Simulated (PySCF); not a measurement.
**How methods differ on the ionisation energy of Pa⁷⁹⁺**

Pa⁷⁹⁺ [Ne] 3s2 → Pa⁸⁰⁺ [Ne] 3s1 [3s1/2^1, M_J = 1/2], as a difference of total energies. Calculation: PySCF 2.14, in an uncontracted even-tempered set (17 s from 32 bohr⁻², ratio 2.4; 15 p from 42 bohr⁻², ratio 2.4; 4 d from 130 bohr⁻², ratio 2.6; 4 f from 200 bohr⁻², ratio 2.6); the two-component X2C-1e Hamiltonian. Correlated levels: 1s2 frozen; the 50 highest virtual spinors dropped. "Screened" scales the spin-orbit matrix elements by Boettger's factors to mimic the two-electron term; Breit and QED terms are absent.

```json
{"method": "GHF (spin-free)", "ionisation energy (eV)": "11676.6"}
{"method": "GMP2 (spin-free)", "ionisation energy (eV)": "11679.7"}
{"method": "GHF (screened spin-orbit)", "ionisation energy (eV)": "11674.2"}
{"method": "GMP2 (screened spin-orbit)", "ionisation energy (eV)": "11678.2"}
```

**Question.** How much does correlation contribute at GMP2 (screened spin-orbit)?

**Answer.** 11678.2 − (11674.2) = 4.0 eV, measured against GHF (screened spin-orbit).

Breit and QED terms and the two-electron picture change are absent.

For comparison: 11660 ± 140 eV (theoretical estimate listed by NIST; NIST Atomic Spectra Database, ionization energies).
